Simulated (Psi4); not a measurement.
H6Al2, singlet, at a GFN2-xTB geometry (such geometries of metal compounds can be far from the true shape). Base run: HF/STO-3G in Psi4.

Psi4 was given this input:
```
memory 2 GB

molecule mol {
0 1
Al    1.293408    0.006944    0.062866
Al   -1.291705   -0.007451   -0.091367
H     0.027965    1.162279   -0.577201
H     1.134105    0.034148    1.608813
H     2.682285    0.000540   -0.637186
H     0.038494   -1.182064   -0.534863
H    -1.317652    0.020495    1.462536
H    -2.587338   -0.028805   -0.951583
}

set {
  basis sto-3g
  reference rhf
}

energy('scf')
print_variables()
```

Each row names what was changed in the base input (with any setting that the change needs).

| change | ΔE vs base (mEh) | point group used | SCF cycles |
|---|---|---|---|
| base | 0.000 | c1 | 6 |
| molecule keys = no_reorient | 0.000 | c1 | 6 |
| molecule keys = symmetry c1 | 0.000 | c1 | 6 |
| jitter_ang = 0.002 | 0.456 | c1 | 6 |
| molecule keys = symmetry c1, no_reorient, no_com | 0.000 | c1 | 6 |
